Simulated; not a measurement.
Bi+, configuration [Hg] 6p2. Calculated with a radial shooting solver on a logarithmic mesh with Libxc functionals: Dirac Kohn-Sham, PBE, spin-unpolarised, spherical densities, point nucleus; open shells fill j = l - 1/2 first.

Normalised radial functions P(r) = r R(r) (large component), r in bohr:

| r | 4f7/2 | 5p1/2 | 6p3/2 |
|---|---|---|---|
| 0.00096 | 0.0000 | 0.0126 | 0.0005 |
| 0.001301 | 0.0000 | 0.0170 | 0.0009 |
| 0.001763 | 0.0000 | 0.0233 | 0.0015 |
| 0.002409 | 0.0000 | 0.0326 | 0.0027 |
| 0.003265 | 0.0000 | 0.0458 | 0.0047 |
| 0.00446 | 0.0000 | 0.0655 | 0.0080 |
| 0.006045 | 0.0000 | 0.0931 | 0.0134 |
| 0.008258 | 0.0001 | 0.1328 | 0.0220 |
| 0.01119 | 0.0003 | 0.1841 | 0.0345 |
| 0.01517 | 0.0008 | 0.2457 | 0.0516 |
| 0.02072 | 0.0024 | 0.3084 | 0.0724 |
| 0.02808 | 0.0070 | 0.3427 | 0.0903 |
| 0.03837 | 0.0199 | 0.3048 | 0.0942 |
| 0.052 | 0.0519 | 0.1489 | 0.0676 |
| 0.07047 | 0.1256 | -0.1264 | 0.0010 |
| 0.09627 | 0.2820 | -0.4133 | -0.0889 |
| 0.1305 | 0.5507 | -0.4518 | -0.1332 |
| 0.1782 | 0.9418 | -0.0575 | -0.0598 |
| 0.2416 | 1.3337 | 0.5207 | 0.1036 |
| 0.3274 | 1.5460 | 0.6637 | 0.1916 |
| 0.4473 | 1.4217 | 0.0029 | 0.0505 |
| 0.6062 | 1.0186 | -0.9062 | -0.2084 |
| 0.8281 | 0.5407 | -1.2615 | -0.2947 |
| 1.122 | 0.2082 | -0.9076 | -0.0574 |
| 1.533 | 0.0513 | -0.3784 | 0.3442 |
| 2.078 | 0.0079 | -0.0940 | 0.6181 |
| 2.816 | 0.0006 | -0.0124 | 0.6372 |
| 3.848 | 0.0000 | -0.0007 | 0.4432 |
| 5.214 | 0.0000 | 0.0000 | 0.2119 |
| 7.124 | 0.0000 | 0.0000 | 0.0600 |
| 9.655 | 0.0000 | 0.0000 | 0.0093 |

4f7/2: eigenvalue -156.69 eV, 0 radial nodes, <r> = 0.444 bohr, 90 % of the charge inside 0.703 bohr. 5p1/2: eigenvalue -120.91 eV, 3 radial nodes at r = 0.0620, 0.184, 0.448 bohr, <r> = 0.886 bohr, 90 % of the charge inside 1.27 bohr. 6p3/2 (empty): eigenvalue -10.310 eV, 4 radial nodes at r = 0.0707, 0.201, 0.475, 1.18 bohr, <r> = 2.94 bohr, 90 % of the charge inside 4.36 bohr.

Time and hardware: the run behind this took 0.26 s of wall time on one thread (processor not recorded).
